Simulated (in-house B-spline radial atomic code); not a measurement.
# RPA and G0W0 on Hartree-Fock: the thorium ion Th⁷⁺

Configuration [Xe] 4f14 5d10 6s2 6p3, highest spin, mean-field start Hartree-Fock. Computed with a B-spline radial code for spherical atoms: all electrons, scalar-relativistic (spin-free one-electron X2C), finite nucleus, each spin shell either full or empty, empty states to l = 9 with an (l + 1/2)⁻⁴ tail; G0W0 by contour deformation at full frequency.

Without the two-electron picture change, the correlation of inner shells comes somewhat too large for so heavy an element.

Spin-orbit coupling, left out, splits p levels strongly here.

Command:
```bash
python run_gw.py task.json out
```
Settings (radii: box in bohr, nucleus in fm):
```
Z                        90
electrons                83
configuration            [Xe] 4f14 5d10 6s2 6p3
hamiltonian              x2c
method                   hf
lmax                     9
rms_radius               5.7848
spin_polarised           True
box_radius               8.41
intervals                65
```

Time taken, with all properties: 14 s on 1 thread of Intel(R) Xeon(R) Platinum 8375C CPU @ 2.90GHz, on a shared host.

Energies (hartree):

| term | value |
| --- | --- |
| mean-field total | -26438.39924 |
| Hartree-Fock functional on these orbitals | -26438.39924 |
| direct second order | -7.9956 |
| second-order exchange | 1.9953 |
| SOSEX correction | 1.9108 |

Task: What is the RPA correlation energy, and what remains with SOSEX?

Result: RPA gives -7.2418 hartree (-2.37 eV per electron); RPA + SOSEX gives -5.3311, and the second-order doubles (MP2) -6.0003 hartree. RPA lacks exchange-type terms and so overcorrelates at short range.

Quasi-particle levels (eV):

```csv
level,occupied,mean field,Σx - vxc,Σc,QP weight,G0W0
6p up,yes,-100.32,0.00,?,?,?
6s down,yes,-120.00,0.00,-2.86,0.976,-122.86
6s up,yes,-130.01,0.00,2.37,0.875,-127.64
5d down,yes,-179.80,0.00,0.11,0.959,-179.70
6p down,no,-82.70,0.00,-2.31,0.975,-85.01
```

G0W0 = mean field + (Σx - vxc) + Σc, with Σc (partial-wave tail included) taken at the quasi-particle energy. Only the outer levels were computed.

Task: Where does G0W0 put 6p up?

Result: At -101.29 eV, with Σc = -0.98 eV and a quasi-particle weight of 0.976. The tabulated removal energy is 95 ± 2.1 eV (NIST, tabulated theory); the calculation leaves out spin-orbit coupling, Breit and QED terms, and what these don't explain is the method's own error.
